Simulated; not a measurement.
Input (wB97M-V/def2-TZVPD):

Input:
```yaml
crystal:
  periodic: [false, false, false]
  atoms:
    - {symbol: Sn, position_ang: [0.00977870, -0.00779143, 0.36180530]}
    - {symbol: F, position_ang: [0.71090659, 1.33897926, -0.99659424]}
    - {symbol: F, position_ang: [-0.76523270, -1.29569354, -1.01343518]}
basis:
  gaussian:
    orbitals: def2-TZVPD
hamiltonian:
  xc: {name: wB97M-V}
total_charge: -1
magnetization: {spin_polarized: true, initial_magnetization: 1}
output: {forces: true}
```

End of the output:

```
integrals: 0.07 GiB planned
836 factors; their error is unknown
integrals: 0.10 GiB planned
227 factors; integrals over basis functions are off by at most 2.3e-5 eV
mean field: 0.89 GiB planned
mean field evaluation 1: about -11268.0392 eV, gradient 1.3e1 eV
mean field evaluation 2: about -11268.3376 eV, gradient 1.2e1 eV
mean field evaluation 4: about -11268.6959 eV, gradient 7.3e-1 eV
mean field evaluation 8: about -11268.7591 eV, gradient 2.8e-2 eV
mean field evaluation 16: about -11268.7591 eV, gradient 3.8e-5 eV
mean field -11268.75908356 eV, -414.1192580816 hartree, gradient 3.4e-5 eV, S^2 0.753868; 0 other end points of the search recorded, 0 dependent functions left out
the calculation of the forces begins
reference -11268.75912794 eV, -414.1192597126 hartree; 21, 20 occupied and 115, 116 virtual orbitals, 836 factors
Total energy: -11268.75912794 eV, -414.1192597126 hartree
Atom 0 at     0.009779    -0.007791     0.361805 Å, force    -0.005453     0.004345    -0.201760 eV/Å
Atom 1 at     0.710907     1.338979    -0.996594 Å, force    -0.075199    -0.141258     0.099991 eV/Å
Atom 2 at    -0.765233    -1.295694    -1.013435 Å, force     0.080652     0.136913     0.101769 eV/Å
Dipole moment:     0.014821    -0.011809     0.548370 e Å
```
